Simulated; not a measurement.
`F/C(Cl)=C\[SiH3]` + `F[SiH2][GaH2]` → `[SiH3][SiH2][GaH2]` + `F/C=C(\F)Cl`  (formal exchange of groups at the Si–C bond)

Program: an electronic-structure code. Geometries: PBE0-D4/def2-TZVP. ΔE: electronic, gas phase. CCSD(T)/CBS is the MP2 limit (def2-TZVPP, def2-QZVPP) plus CCSD(T) − MP2 in def2-TZVPP, frozen cores. Double bonds are as drawn, so ΔE can hold a change between cis and trans. Functionals use def2-TZVPP. For Ga outer-core shells are correlated without core-valence functions, which leaves a few kJ/mol of doubt a bond. Scalar relativity is left out up to krypton.

`F/C(Cl)=C\[SiH3]`:

Z-matrix (Å, degrees):
```
Si
C 1 1.863
H 1 1.485 2 110.9
H 1 1.485 2 110.9 3 120.9
H 1 1.484 2 107.7 3 -119.5
C 2 1.321 1 122.6 3 -62.2
H 2 1.083 1 120.9 3 117.8
Cl 6 1.709 2 126.5 1 -179.9
F 6 1.327 2 122.4 1 0.1
```

`F[SiH2][GaH2]`:

Z-matrix (Å, degrees):
```
Si
Ga 1 2.418
F 1 1.610 2 111.9
H 1 1.490 2 111.5 3 -120.0
H 1 1.490 2 111.5 3 120.0
H 2 1.573 1 118.5 3 180.0
H 2 1.569 1 122.6 3 -0.0
```

`[SiH3][SiH2][GaH2]`:

Z-matrix (Å, degrees):
```
Si
Si 1 2.342
H 1 1.489 2 109.9
H 1 1.488 2 111.7 3 120.6
H 1 1.489 2 109.9 3 -118.8
Ga 2 2.406 1 109.0 3 59.2
H 2 1.491 1 107.8 3 -62.5
H 2 1.491 1 107.9 3 -178.9
H 6 1.572 2 120.5 1 -87.8
H 6 1.572 2 120.7 1 89.5
```

`F/C=C(\F)Cl`:

```xyz
6

F    -1.491   -0.925   -0.475
C    -0.520   -0.416    0.278
C     0.424    0.344   -0.253
F     0.461    0.638   -1.539
Cl    1.689    1.022    0.660
H    -0.563   -0.664    1.328
```

| level | ΔE (kcal/mol) |
| --- | --- |
| PBE-D4 | 44.4 |
| PBE0 | 46.7 |
| SCS-MP2/def2-TZVPP | 55.5 |
| SCS-MP2/def2-QZVPP | 56.5 |

What does CCSD(T)/CBS give? (Best estimate.)

The calculation gave: +52.9 kcal/mol. The listed levels differ from it by -8.5, -6.2, 2.6, 3.6 kcal/mol.

Largest T1 diagnostic among the species: 0.014.

From PBE to PBE0 (25 % exact exchange), in def2-TZVPP and without D4, ΔE moves by +2.0 kcal/mol.

CCSD(T)/CBS has its own doubt, a few kJ/mol and more with outer-core shells, so smaller differences from it don't rank the levels.

Wall-clock times of runs on species here (6 to 10 atoms): PBE-D4/def2-TZVPP single point (4 runs), 0.85 to 3.7 s each on 2 to 4 threads; PBE0-D4/def2-TZVPP single point (4 runs), 1 to 4.9 s each on 2 to 4 threads; MP2/def2-QZVPP single point (4 runs), 5.5 to 34 s each on 2 to 4 threads; PBE0-D4/def2-TZVP relaxation (4 runs), 9.5 to 63 s each on 2 to 4 threads; PBE0-D4/def2-TZVP vibrational analysis (3 runs), 32 s to 3.1 min each on 2 threads; CCSD(T)/def2-TZVPP single point (4 runs), 15 s to 2.3 min each on 2 to 4 threads. They ran on Arm Neoverse V2 or Intel Xeon 6975P-C (where recorded). Some hosts were shared, so the times are rough. The program was a development build.
